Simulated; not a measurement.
The gradient vanishes at this geometry of Ca2O2.

```xyz
4

Ca     0.0000     1.4750     0.0001
O      1.3999     0.0000    -0.0001
Ca     0.0000    -1.4750     0.0001
O     -1.3999     0.0000    -0.0001
```
Charge 0, spin multiplicity 1.

Problem. Is this stationary point a minimum or a saddle point for PBE0-D3(BJ)/def2-TZVP, restricted? Give the evidence from the Hessian.

Solution. Minimum. Vibrational wavenumbers (cm⁻¹): 229, 342, 429, 540, 582, 634. The finite-difference Hessian keeps the D3 coordination weights fixed. The multiplicity was held at 1; other spin states were not compared, and one may lie lower.
